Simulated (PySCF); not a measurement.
Level of theory: PBE-D3(BJ)/def2-TZVP // CAM-B3LYP-D3(BJ)/def2-TZVP (PySCF).

```python
import json, numpy as np
from pyscf import gto, dft
from fastk import lowrank_exchange
atoms = """
B     -0.000012    -0.000002    -0.000144
H     -0.909456    -0.761601     0.071855
H     -0.202616     1.170868     0.018202
H      1.112084    -0.409265    -0.089912
"""
def scf(charge, spin, dm0=None):
    mol = gto.M(atom=atoms, basis='def2-tzvp', ecp={}, charge=charge, spin=spin, verbose=4, max_memory=5040)
    mf = dft.KS(mol, xc='pbe').density_fit(auxbasis="def2-universal-jkfit")
    mf.disp = 'd3bj'
    mf.grids.level = 3
    mf.conv_tol = 1e-8
    mf.max_cycle = 60
    mf.kernel(dm0)
    if not mf.converged:
        mf = mf.newton().run(mf.mo_coeff, mf.mo_occ).undo_soscf()
    return mf
mf = scf(0, 0)
lowrank_exchange(mf)  # same exchange matrices as the stock routine, built faster for response steps
e, occ = np.ravel(mf.mo_energy), np.ravel(mf.mo_occ)
ev = 27.211386245988
occupied, empty = np.sort(e[occ > 0]) * ev, np.sort(e[occ == 0]) * ev
print("highest occupied levels (eV):", np.round(occupied[-6:], 3))
print("lowest empty levels (eV):", np.round(empty[:6], 3))
res = dict(converged=bool(mf.converged), energy=mf.e_tot, dispersion=float(mf.get_dispersion()) if mf.do_disp() else 0.0, nlc=bool(mf.do_nlc()), nao=mf.mol.nao, cycles=mf.cycles,
           occupied=occupied[-8:].tolist(), empty=empty[:8].tolist(), dipole=mf.dip_moment().tolist(), s2=float(mf.spin_square()[0]),
           mulliken=mf.mulliken_pop(verbose=3)[1].tolist(), meta_lowdin=mf.mulliken_meta(verbose=3)[1].tolist())
mf.grids = dft.gen_grid.Grids(mf.mol).set(level=1).build()  # coarser grid for the response steps
dm = mf.make_rdm1()
res["vertical"] = []
for charge, spin in [(1, 1)]:
    ion = scf(charge, spin, np.array([dm / 2, dm / 2]) if dm.ndim == 2 else dm.sum(0))
    res["vertical"].append(dict(charge=charge, spin=spin, energy=ion.e_tot, converged=bool(ion.converged), s2=float(ion.spin_square()[0]), homo=float(np.ravel(ion.mo_energy)[np.ravel(ion.mo_occ) > 0].max() * ev)))
json.dump(res, open("result.json", "w"))
```

Output (fastk is a local helper that only speeds up exchange builds; the second block of atomic charges is the meta-Löwdin one):

```
nuclear repulsion = 7.45049006348718
number of shells = 23
number of NR pGTOs = 70
number of NR cGTOs = 49
basis = def2-tzvp
ecp = {}

******** <class 'pyscf.df.df_jk.DFRKS'> ********
method = DFRKS
initial guess = minao
damping factor = 0
level_shift factor = 0
DIIS = <class 'pyscf.scf.diis.CDIIS'>
diis_start_cycle = 1
diis_space = 8
diis_damp = 0
SCF conv_tol = 1e-08
SCF conv_tol_grad = None
SCF max_cycles = 60
direct_scf = False
XC library pyscf.dft.libxc version 7.1.2
    S. Lehtola, C. Steigemann, M. J. T. Oliveira, and M. A. L. Marques,  SoftwareX 7, 1–5 (2018)
XC functionals = pbe
    J. P. Perdew, K. Burke, and M. Ernzerhof,  Phys. Rev. Lett. 77, 3865 (1996)
    J. P. Perdew, K. Burke, and M. Ernzerhof,  Phys. Rev. Lett. 78, 1396 (1997)
    J. P. Perdew, K. Burke, and M. Ernzerhof,  Phys. Rev. Lett. 77, 3865 (1996)
    J. P. Perdew, K. Burke, and M. Ernzerhof,  Phys. Rev. Lett. 78, 1396 (1997)
radial grids:
    Treutler-Ahlrichs [JCP 102, 346 (1995); DOI:10.1063/1.469408] (M4) radial grids

becke partition: Becke, JCP 88, 2547 (1988); DOI:10.1063/1.454033
grids dens level: 3
symmetrized grids: False
small_rho_cutoff = 0
Initial guess from minao.
tot grids = 43472
Calc dispersion correction with DFTD3.
Parameters: xc=pbe, version=d3bj, atm=False
init E= -26.3290840639126
  HOMO = -0.378265638974036  LUMO = -0.155253659333315  gap/eV = 6.06847
cycle= 1 E= -26.5444097046965  delta_E= -0.215  |g|= 0.144  |ddm|= 1.16
  HOMO = -0.278387367333268  LUMO = -0.0836584901689736  gap/eV = 5.29884
cycle= 2 E= -26.5483464610055  delta_E= -0.00394  |g|= 0.11  |ddm|= 0.241
  HOMO = -0.311235659169918  LUMO = -0.113475397679695  gap/eV = 5.38133
cycle= 3 E= -26.5529503043677  delta_E= -0.0046  |g|= 0.0179  |ddm|= 0.117
  HOMO = -0.312052324273833  LUMO = -0.112048080926428  gap/eV = 5.44239
cycle= 4 E= -26.5530491050531  delta_E= -9.88e-05  |g|= 0.000651  |ddm|= 0.0163
  HOMO = -0.311741096707606  LUMO = -0.111865875107135  gap/eV = 5.43888
cycle= 5 E= -26.5530492482374  delta_E= -1.43e-07  |g|= 1.79e-05  |ddm|= 0.00059
  HOMO = -0.311740156330644  LUMO = -0.111863965555393  gap/eV = 5.43891
cycle= 6 E= -26.5530492482705  delta_E= -3.31e-11  |g|= 3.07e-06  |ddm|= 1.9e-05
  HOMO = -0.311741018983112  LUMO = -0.111865088045352  gap/eV = 5.43890
Extra cycle  E= -26.5530492482713  delta_E= -8.03e-13  |g|= 2.77e-06  |ddm|= 4.94e-06
converged SCF energy = -26.5530492482713
highest occupied levels (eV): [-177.488  -12.607   -8.483   -8.483]
lowest empty levels (eV): [-3.044  1.402  2.304  2.304  3.491  3.666]
Calc dispersion correction with DFTD3.
Parameters: xc=pbe, version=d3bj, atm=False
Dipole moment(X, Y, Z, Debye): -0.00003, -0.00001, -0.00039
 ** Mulliken atomic charges  **
charge of    0B =     -0.08289
charge of    1H =      0.02763
charge of    2H =      0.02763
charge of    3H =      0.02763
 ** Mulliken atomic charges  **
charge of    0B =     -0.08400
charge of    1H =      0.02800
charge of    2H =      0.02800
charge of    3H =      0.02800
tot grids = 12600

nuclear repulsion = 7.45049006348718
number of shells = 23
number of NR pGTOs = 70
number of NR cGTOs = 49
basis = def2-tzvp
ecp = {}

******** <class 'pyscf.df.df_jk.DFUKS'> ********
method = DFUKS
initial guess = minao
damping factor = 0
level_shift factor = 0
DIIS = <class 'pyscf.scf.diis.CDIIS'>
diis_start_cycle = 1
diis_space = 8
diis_damp = 0
SCF conv_tol = 1e-08
SCF conv_tol_grad = None
SCF max_cycles = 60
direct_scf = False
number electrons alpha = 4  beta = 3
XC library pyscf.dft.libxc version 7.1.2
    S. Lehtola, C. Steigemann, M. J. T. Oliveira, and M. A. L. Marques,  SoftwareX 7, 1–5 (2018)
XC functionals = pbe
    J. P. Perdew, K. Burke, and M. Ernzerhof,  Phys. Rev. Lett. 77, 3865 (1996)
    J. P. Perdew, K. Burke, and M. Ernzerhof,  Phys. Rev. Lett. 78, 1396 (1997)
    J. P. Perdew, K. Burke, and M. Ernzerhof,  Phys. Rev. Lett. 77, 3865 (1996)
    J. P. Perdew, K. Burke, and M. Ernzerhof,  Phys. Rev. Lett. 78, 1396 (1997)
radial grids:
    Treutler-Ahlrichs [JCP 102, 346 (1995); DOI:10.1063/1.469408] (M4) radial grids

becke partition: Becke, JCP 88, 2547 (1988); DOI:10.1063/1.454033
grids dens level: 3
symmetrized grids: False
small_rho_cutoff = 0
tot grids = 43472
Calc dispersion correction with DFTD3.
Parameters: xc=pbe, version=d3bj, atm=False
init E= -26.5530492482713
  alpha nocc = 4  HOMO = -0.311740179392986  LUMO = -0.111864102419842

WARN: beta  nocc = 3  HOMO -0.311741091488389 >= LUMO -0.311740179392987

WARN: HOMO -0.311740179392986 >= LUMO -0.311740179392987

cycle= 1 E= -26.0419233031564  delta_E= 0.511  |g|= 0.195  |ddm|= 0.326
  alpha nocc = 4  HOMO = -0.696550788419851  LUMO = -0.484765955196508
  beta  nocc = 3  HOMO = -0.704894456393474  LUMO = -0.682195296305197
  HOMO = -0.69655078842  LUMO = -0.682195296305  gap/eV = 0.39063
cycle= 2 E= -26.0315970771411  delta_E= 0.0103  |g|= 0.229  |ddm|= 0.554
  alpha nocc = 4  HOMO = -0.693417968751675  LUMO = -0.44327587314911
  beta  nocc = 3  HOMO = -0.66239043242  LUMO = -0.649750017931403
  HOMO = -0.66239043242  LUMO = -0.649750017931  gap/eV = 0.34396
cycle= 3 E= -26.0663815599709  delta_E= -0.0348  |g|= 0.114  |ddm|= 0.513
  alpha nocc = 4  HOMO = -0.670948448316004  LUMO = -0.424164357968657
  beta  nocc = 3  HOMO = -0.640456917447836  LUMO = -0.632801333212796
  HOMO = -0.640456917448  LUMO = -0.632801333213  gap/eV = 0.20832
cycle= 4 E= -26.0615628068281  delta_E= 0.00482  |g|= 0.132  |ddm|= 0.47
  alpha nocc = 4  HOMO = -0.671251256777673  LUMO = -0.42476111752717
  beta  nocc = 3  HOMO = -0.637533170757458  LUMO = -0.633093662598211
  HOMO = -0.637533170757  LUMO = -0.633093662598  gap/eV = 0.12081
cycle= 5 E= -26.0654421580019  delta_E= -0.00388  |g|= 0.117  |ddm|= 0.334
  alpha nocc = 4  HOMO = -0.683814617835683  LUMO = -0.427030841650669
  beta  nocc = 3  HOMO = -0.638151746557434  LUMO = -0.635833055101885
  HOMO = -0.638151746557  LUMO = -0.635833055102  gap/eV = 0.06309
cycle= 6 E= -26.0708723746739  delta_E= -0.00543  |g|= 0.0841  |ddm|= 0.432
  alpha nocc = 4  HOMO = -0.677882131987798  LUMO = -0.42526401973665
  beta  nocc = 3  HOMO = -0.637391077709722  LUMO = -0.635397037982323
  HOMO = -0.63739107771  LUMO = -0.635397037982  gap/eV = 0.05426
cycle= 7 E= -26.0676064766411  delta_E= 0.00327  |g|= 0.108  |ddm|= 0.485
  alpha nocc = 4  HOMO = -0.678655427815252  LUMO = -0.425174824045275
  beta  nocc = 3  HOMO = -0.637179448002778  LUMO = -0.635307048866581
  HOMO = -0.637179448003  LUMO = -0.635307048867  gap/eV = 0.05095
cycle= 8 E= -26.0679438522897  delta_E= -0.000337  |g|= 0.107  |ddm|= 0.0596
  alpha nocc = 4  HOMO = -0.677983293140222  LUMO = -0.425218534708014
  beta  nocc = 3  HOMO = -0.637367464382309  LUMO = -0.635612819189104
  HOMO = -0.637367464382  LUMO = -0.635612819189  gap/eV = 0.04775
cycle= 9 E= -26.0675861501658  delta_E= 0.000358  |g|= 0.109  |ddm|= 0.00633
  alpha nocc = 4  HOMO = -0.676651247401944  LUMO = -0.424158147523453
  beta  nocc = 3  HOMO = -0.63582770048596  LUMO = -0.634548302126352
  HOMO = -0.635827700486  LUMO = -0.634548302126  gap/eV = 0.03481
cycle= 10 E= -26.0746740758773  delta_E= -0.00709  |g|= 0.0664  |ddm|= 0.0449
  alpha nocc = 4  HOMO = -0.660798191829159  LUMO = -0.425462606256643
  beta  nocc = 3  HOMO = -0.636753234703638  LUMO = -0.634771909833616
  HOMO = -0.636753234704  LUMO = -0.634771909834  gap/eV = 0.05391
cycle= 11 E= -26.0767375262854  delta_E= -0.00206  |g|= 0.0433  |ddm|= 0.124
  alpha nocc = 4  HOMO = -0.660245221545608  LUMO = -0.425889533641273
  beta  nocc = 3  HOMO = -0.63761237956543  LUMO = -0.635988134983349
  HOMO = -0.637612379565  LUMO = -0.635988134983  gap/eV = 0.04420
cycle= 12 E= -26.0786486828235  delta_E= -0.00191  |g|= 0.0152  |ddm|= 0.102
  alpha nocc = 4  HOMO = -0.654395976459432  LUMO = -0.424656437139866
  beta  nocc = 3  HOMO = -0.636689394609038  LUMO = -0.634642339612714
  HOMO = -0.636689394609  LUMO = -0.634642339613  gap/eV = 0.05570
cycle= 13 E= -26.0784623905595  delta_E= 0.000186  |g|= 0.0189  |ddm|= 0.0513
  alpha nocc = 4  HOMO = -0.654330816686933  LUMO = -0.42463472561241
  beta  nocc = 3  HOMO = -0.636849737823254  LUMO = -0.634641349054397
  HOMO = -0.636849737823  LUMO = -0.634641349054  gap/eV = 0.06009
cycle= 14 E= -26.0787179124493  delta_E= -0.000256  |g|= 0.0116  |ddm|= 0.0161
  alpha nocc = 4  HOMO = -0.65445076707911  LUMO = -0.424715655089132
  beta  nocc = 3  HOMO = -0.636930394867159  LUMO = -0.634760524560433
  HOMO = -0.636930394867  LUMO = -0.63476052456  gap/eV = 0.05905
cycle= 15 E= -26.0788115478341  delta_E= -9.36e-05  |g|= 0.00724  |ddm|= 0.00898
  alpha nocc = 4  HOMO = -0.654438817765334  LUMO = -0.424628940747196
  beta  nocc = 3  HOMO = -0.636878970317449  LUMO = -0.634696631425811
  HOMO = -0.636878970317  LUMO = -0.634696631426  gap/eV = 0.05938
cycle= 16 E= -26.078870957067  delta_E= -5.94e-05  |g|= 0.00063  |ddm|= 0.0141
  alpha nocc = 4  HOMO = -0.654547718925878  LUMO = -0.424660634126351
  beta  nocc = 3  HOMO = -0.63688054933244  LUMO = -0.634705797696419
  HOMO = -0.636880549332  LUMO = -0.634705797696  gap/eV = 0.05918
cycle= 17 E= -26.0788713332097  delta_E= -3.76e-07  |g|= 0.00018  |ddm|= 0.000767
  alpha nocc = 4  HOMO = -0.654562131375743  LUMO = -0.424666404297833
  beta  nocc = 3  HOMO = -0.636884898159004  LUMO = -0.634712729651882
  HOMO = -0.636884898159  LUMO = -0.634712729652  gap/eV = 0.05911
cycle= 18 E= -26.0788713678099  delta_E= -3.46e-08  |g|= 4.07e-05  |ddm|= 0.000288
  alpha nocc = 4  HOMO = -0.654561673677055  LUMO = -0.424665159797156
  beta  nocc = 3  HOMO = -0.636884175926759  LUMO = -0.634711157461804
  HOMO = -0.636884175927  LUMO = -0.634711157462  gap/eV = 0.05913
cycle= 19 E= -26.0788713695241  delta_E= -1.71e-09  |g|= 1.39e-05  |ddm|= 0.000119
  alpha nocc = 4  HOMO = -0.654562035764748  LUMO = -0.424664924014818
  beta  nocc = 3  HOMO = -0.636884370671231  LUMO = -0.634710972049807
  HOMO = -0.636884370671  LUMO = -0.63471097205  gap/eV = 0.05914
Extra cycle  E= -26.0788712500208  delta_E= 1.2e-07  |g|= 0.000315  |ddm|= 0.000753
SCF not converged.
SCF energy = -26.0788712500208 after 60 cycles  <S^2> = 0.75380395  2S+1 = 2.0038003

******** <class 'pyscf.soscf.newton_ah.SecondOrderDFUKS'> ********
method = SecondOrderDFUKS
initial guess = minao
damping factor = 0
level_shift factor = 0
DIIS = <class 'pyscf.scf.diis.CDIIS'>
diis_start_cycle = 1
diis_space = 8
diis_damp = 0
SCF conv_tol = 1e-08
SCF conv_tol_grad = None
SCF max_cycles = 60
direct_scf = False
number electrons alpha = 4  beta = 3
XC library pyscf.dft.libxc version 7.1.2
    S. Lehtola, C. Steigemann, M. J. T. Oliveira, and M. A. L. Marques,  SoftwareX 7, 1–5 (2018)
XC functionals = pbe
    J. P. Perdew, K. Burke, and M. Ernzerhof,  Phys. Rev. Lett. 77, 3865 (1996)
    J. P. Perdew, K. Burke, and M. Ernzerhof,  Phys. Rev. Lett. 78, 1396 (1997)
    J. P. Perdew, K. Burke, and M. Ernzerhof,  Phys. Rev. Lett. 77, 3865 (1996)
    J. P. Perdew, K. Burke, and M. Ernzerhof,  Phys. Rev. Lett. 78, 1396 (1997)
radial grids:
    Treutler-Ahlrichs [JCP 102, 346 (1995); DOI:10.1063/1.469408] (M4) radial grids

becke partition: Becke, JCP 88, 2547 (1988); DOI:10.1063/1.454033
grids dens level: 3
symmetrized grids: False
small_rho_cutoff = 0
******** <class 'pyscf.df.df_jk.DFUKS'> Newton solver flags ********
SCF tol = 1e-08
conv_tol_grad = None
max. SCF cycles = 60
direct_scf = False
max_cycle_inner = 12
max_stepsize = 0.05
ah_start_tol = 1e+09
ah_level_shift = 0
ah_conv_tol = 1e-12
ah_lindep = 1e-14
ah_start_cycle = 1
ah_max_cycle = 40
ah_grad_trust_region = 2.5
kf_interval = 4
kf_trust_region = 5
canonicalization = True
Set conv_tol_grad to 0.0001
  alpha nocc = 4  HOMO = -0.654561183420298  LUMO = -0.424665058910595
  beta  nocc = 3  HOMO = -0.636886664844658  LUMO = -0.63470868323259
  HOMO = -0.636886664845  LUMO = -0.634708683233  gap/eV = 0.05927
Initial guess E= -26.0788712500208  |g|= 0.000315357
macro= 0  E= -26.0788713697345  delta_E= -1.19714e-07  |g|= 0.000315357  1 KF 3 JK
macro= 1  E= -26.0788713697344  delta_E= 9.9476e-14  |g|= 4.88525e-06  1 KF 2 JK
Canonicalize SCF orbitals
macro X = 2  E=-26.0788713697344  |g|= 4.88525e-06  total 3 KF 8 JK
converged SCF energy = -26.0788713697344  <S^2> = 0.75380395  2S+1 = 2.0038003
```

Cost: roughly 5 core-seconds.
